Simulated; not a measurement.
Si21Ge8H36 nanodot, form with Ge on sites drawn at random (charge 0, multiplicity 1)

All values below come from PBE0-D3(BJ)/def2-SVP // PBE-D3(BJ)/def2-SVP run with an electronic-structure code.

```yaml
HOMO: -7.08 eV
dipole_moment: 0.19 D
LUMO: -1.68 eV
HOMO–LUMO gap: 5.40 eV
total_energy: -617946.53 eV
```

Bonded distances (Å): Si1–Si2 2.355, Si1–Si3 2.355, Si1–Si4 2.355, Si1–Si5 2.356, Si2–Si6 2.359, Si2–Si8 2.360, Si2–Si11 2.360, Si3–Si7 2.357, Si3–Ge9 2.409, Si3–Si12 2.359, Si4–Si10 2.357, Si4–Ge14 2.408, Si4–Ge15 2.407, Si5–Si13 2.358, Si5–Ge16 2.408, Si5–Ge17 2.407, Si6–Si18 2.359, Si6–Ge20 2.405, Si6–H30 1.511, Si7–Si18 2.359, Si7–Si21 2.359, Si7–H31 1.512, Si8–Si19 2.358, Si8–Si22 2.361, Si8–H32 1.512, Ge9–Si19 2.407, Ge9–Si23 2.404, Ge9–H33 1.560, Si10–Ge20 2.406, Si10–Si21 2.358, Si10–H34 1.512, Si11–Si24 2.360, Si11–Si25 2.358, Si11–H35 1.512, Si12–Si26 2.358, Si12–Ge27 2.406, Si12–H36 1.512, Si13–Si22 2.358, Si13–Si23 2.358, Si13–H37 1.512, Ge14–Si24 2.405, Ge14–Ge28 2.454, Ge14–H38 1.561, Ge15–Si26 2.407, Ge15–Si29 2.404, Ge15–H39 1.560, Ge16–Si25 2.407, Ge16–Ge28 2.452, Ge16–H40 1.560, Ge17–Ge27 2.455, Ge17–Si29 2.403, Ge17–H41 1.561, Si18–H42 1.511, Si18–H43 1.504, Si19–H44 1.504, Si19–H45 1.510, Ge20–H46 1.559, Ge20–H47 1.551, Si21–H48 1.511, Si21–H49 1.504, Si22–H50 1.511, Si22–H51 1.504, Si23–H52 1.510, Si23–H53 1.504, Si24–H54 1.504, Si24–H55 1.510, Si25–H56 1.504, Si25–H57 1.511, Si26–H58 1.504, Si26–H59 1.511, Ge27–H60 1.551, Ge27–H61 1.559, Ge28–H62 1.559, Ge28–H63 1.552, Si29–H64 1.504, Si29–H65 1.510. Bond angles (°): Si2–Si1–Si3 109.1, Si2–Si1–Si4 109.4, Si2–Si1–Si5 109.0, Si3–Si1–Si4 109.2, Si3–Si1–Si5 109.6, Si4–Si1–Si5 110.4, Si1–Si2–Si6 110.0, Si1–Si2–Si8 110.2, Si1–Si2–Si11 110.6, Si6–Si2–Si8 108.9, Si6–Si2–Si11 108.8, Si8–Si2–Si11 108.3, Si1–Si3–Si7 109.9, Si1–Si3–Ge9 109.2, Si1–Si3–Si12 110.7, Si7–Si3–Ge9 109.0, Si7–Si3–Si12 108.5, Ge9–Si3–Si12 109.5, Si1–Si4–Si10 109.8, Si1–Si4–Ge14 109.9, Si1–Si4–Ge15 109.3, Si10–Si4–Ge14 109.0, Si10–Si4–Ge15 108.8, Ge14–Si4–Ge15 110.0, Si1–Si5–Si13 110.3, Si1–Si5–Ge16 109.7, Si1–Si5–Ge17 109.7, Si13–Si5–Ge16 108.2, Si13–Si5–Ge17 109.1, Ge16–Si5–Ge17 109.9, Si2–Si6–Si18 113.9, Si2–Si6–Ge20 111.3, Si2–Si6–H30 108.6, Si18–Si6–Ge20 102.7, Si18–Si6–H30 110.2, Ge20–Si6–H30 110.0, Si3–Si7–Si18 111.2, Si3–Si7–Si21 113.4, Si3–Si7–H31 108.5, Si18–Si7–Si21 104.4, Si18–Si7–H31 109.5, Si21–Si7–H31 109.7, Si2–Si8–Si19 111.8, Si2–Si8–Si22 114.1, Si2–Si8–H32 108.5, Si19–Si8–Si22 102.6, Si19–Si8–H32 109.9, Si22–Si8–H32 109.8, Si3–Ge9–Si19 113.8, Si3–Ge9–Si23 111.0, Si3–Ge9–H33 108.8, Si19–Ge9–Si23 102.7, Si19–Ge9–H33 110.2, Si23–Ge9–H33 110.2, Si4–Si10–Ge20 113.6, Si4–Si10–Si21 112.1, Si4–Si10–H34 108.5, Ge20–Si10–Si21 102.7, Ge20–Si10–H34 109.9, Si21–Si10–H34 109.8, Si2–Si11–Si24 114.4, Si2–Si11–Si25 111.6, Si2–Si11–H35 108.2, Si24–Si11–Si25 103.3, Si24–Si11–H35 109.7, Si25–Si11–H35 109.5, Si3–Si12–Si26 112.4, Si3–Si12–Ge27 113.9, Si3–Si12–H36 108.4, Si26–Si12–Ge27 102.2, Si26–Si12–H36 109.8, Ge27–Si12–H36 110.0, Si5–Si13–Si22 111.0, Si5–Si13–Si23 114.4, Si5–Si13–H37 108.3, Si22–Si13–Si23 103.7, Si22–Si13–H37 109.4, Si23–Si13–H37 109.9, Si4–Ge14–Si24 111.2, Si4–Ge14–Ge28 113.3, Si4–Ge14–H38 108.8, Si24–Ge14–Ge28 103.0, Si24–Ge14–H38 110.1, Ge28–Ge14–H38 110.4, Si4–Ge15–Si26 113.2, Si4–Ge15–Si29 111.2, Si4–Ge15–H39 108.7, Si26–Ge15–Si29 104.0, Si26–Ge15–H39 109.8, Si29–Ge15–H39 109.9, Si5–Ge16–Si25 114.0, Si5–Ge16–Ge28 111.0, Si5–Ge16–H40 108.8, Si25–Ge16–Ge28 102.5, Si25–Ge16–H40 110.2, Ge28–Ge16–H40 110.2, Si5–Ge17–Ge27 110.9, Si5–Ge17–Si29 113.4, Si5–Ge17–H41 108.8, Ge27–Ge17–Si29 103.1, Ge27–Ge17–H41 109.9, Si29–Ge17–H41 110.6, Si6–Si18–Si7 109.1, Si6–Si18–H42 107.2, Si6–Si18–H43 112.8, Si7–Si18–H42 107.9, Si7–Si18–H43 111.7, H42–Si18–H43 107.9, Si8–Si19–Ge9 108.6, Si8–Si19–H44 112.8, Si8–Si19–H45 107.7, Ge9–Si19–H44 112.8, Ge9–Si19–H45 106.7, H44–Si19–H45 107.9, Si6–Ge20–Si10 108.2, Si6–Ge20–H46 107.6, Si6–Ge20–H47 112.8, Si10–Ge20–H46 107.1, Si10–Ge20–H47 113.1, H46–Ge20–H47 107.8, Si7–Si21–Si10 108.9, Si7–Si21–H48 107.4, Si7–Si21–H49 112.3, Si10–Si21–H48 107.7, Si10–Si21–H49 112.5, H48–Si21–H49 107.9, Si8–Si22–Si13 109.4, Si8–Si22–H50 107.0, Si8–Si22–H51 112.7, Si13–Si22–H50 107.9, Si13–Si22–H51 111.8, H50–Si22–H51 107.9, Ge9–Si23–Si13 108.2, Ge9–Si23–H52 107.8, Ge9–Si23–H53 112.3, Si13–Si23–H52 107.4, Si13–Si23–H53 112.9, H52–Si23–H53 108.0, Si11–Si24–Ge14 109.1, Si11–Si24–H54 112.8, Si11–Si24–H55 107.1, Ge14–Si24–H54 112.1, Ge14–Si24–H55 107.6, H54–Si24–H55 107.9, Si11–Si25–Ge16 109.1, Si11–Si25–H56 112.4, Si11–Si25–H57 107.8, Ge16–Si25–H56 112.7, Ge16–Si25–H57 106.7, H56–Si25–H57 107.9, Si12–Si26–Ge15 109.2, Si12–Si26–H58 112.9, Si12–Si26–H59 107.4, Ge15–Si26–H58 112.2, Ge15–Si26–H59 107.0, H58–Si26–H59 107.9, Si12–Ge27–Ge17 108.2, Si12–Ge27–H60 113.5, Si12–Ge27–H61 107.3, Ge17–Ge27–H60 112.4, Ge17–Ge27–H61 107.4, H60–Ge27–H61 107.9, Ge14–Ge28–Ge16 107.1, Ge14–Ge28–H62 107.3, Ge14–Ge28–H63 113.1, Ge16–Ge28–H62 107.9, Ge16–Ge28–H63 113.0, H62–Ge28–H63 108.1, Ge15–Si29–Ge17 108.3, Ge15–Si29–H64 112.1, Ge15–Si29–H65 108.0, Ge17–Si29–H64 112.7, Ge17–Si29–H65 107.5, H64–Si29–H65 108.1.
